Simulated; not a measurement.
`[CH3][Ta]([NH2])(=[S])[Cl]` + `F[CH2][SnH3]` → `[NH2][Ta]([F])(=[S])[Cl]` + `C[CH2][SnH3]` at 600 K and 1 bar (redistribution).

Calculated with an electronic-structure code (gas phase, PBE0-D4/def2-TZVP geometries, no zero-point term in ΔE). CBS: MP2 limit from def2 TZ/QZ plus the TZ coupled-cluster correction, frozen cores. def2 core potentials past Kr. For Sn, Ta outer-core shells are correlated without core-valence functions, which leaves a few kJ/mol of doubt a bond. One conformer a species, not always the lowest.

```tsv
species	CCSD(T)/CBS energy (Eh)	H − E (kJ/mol)	S (J/(mol·K))
`[CH3][Ta]([NH2])(=[S])[Cl]`	-1010.37366	235.8	493.0
`F[CH2][SnH3]`	-354.83026	177.3	388.5
`[NH2][Ta]([F])(=[S])[Cl]`	-1070.37365	138.2	453.0
`C[CH2][SnH3]`	-294.92046	279.1	412.2
```

H − E and S are ideal-gas, rigid-rotor, harmonic terms from PBE0-D4/def2-TZVP, for one conformer and one mirror image of each species. 1 Eh = 2625.50 kJ/mol, R = 8.31446 J/(mol·K).

By hand: ΔE, ΔH, ΔS and ΔG.

ΔE = (-1070.37365) + (-294.92046) − (-1010.37366) − (-354.83026) = -0.09019 Eh = -236.8 kJ/mol. Δ(H − E) = 138.2 + 279.1 − 235.8 − 177.3 = 4.2, so ΔH = -232.6 kJ/mol. ΔS = 453.0 + 412.2 − 493.0 − 388.5 = -16.3 J/(mol·K). ΔG = -232.6 − 600 × (-16.3)/1000 = -222.8 kJ/mol.

By hand: the equilibrium constant, and the temperature at which ΔG would vanish if ΔH and ΔS stayed fixed.

log₁₀ K = −ΔG/(RT ln 10) = 19.4. ΔG = 0 at ΔH/ΔS = 14270 K, far beyond where these terms or the molecules hold.

ΔH outweighs TΔS. A doubt of 5 kJ/mol in ΔE shifts log₁₀ K by 0.4 here. Other conformers and mirror images would add mixing entropy, several J/(mol·K) or more a flexible species. These are equilibria of isolated gas molecules and say nothing of rates. Largest T1 diagnostic: 0.020 (customary marks: 0.02 for closed shells, 0.045 for open ones).

Wall-clock times of runs on species here (7 to 11 atoms): PBE0-D4/def2-TZVP relaxation (4 runs), 11 s to 1.9 min each on 2 to 4 threads, plus one NVIDIA H100 GPU for one of the runs; PBE0-D4/def2-TZVP vibrational analysis (4 runs), 39 s to 3.3 min each on 2 to 4 threads, plus one NVIDIA H100 GPU for one of the runs. They ran on various AMD EPYC, Arm Neoverse and Intel Xeon processors. The hosts and some GPUs were shared, and the program was a development build.
